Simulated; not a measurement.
Spin polarisation of the 6d4 shell in neutral seaborgium. Start: [Rn] 5f14 6d(up 2, down 2) 7s2; electrons of 6d are moved from spin down to spin up, other shells keep equal spins. Method: scalar-relativistic Kohn-Sham, LDA (Slater exchange, Perdew-Wang correlation), spin-polarised, spherical densities, point nucleus; computed with a radial shooting solver on a logarithmic mesh with Libxc functionals. Estimate the energy gained and the exchange splitting at a moment of 4 Bohr magnetons.

Answer. At moment 4 the spin-polarisation energy is -1.762 eV and the 6d exchange splitting 1.774 eV, that is 0.444 eV per Bohr magneton; E = -I m^2/4 would give I = 0.441 eV.

Two timed runs behind this needed 0.45 s of wall time each, on one thread (processor not recorded).
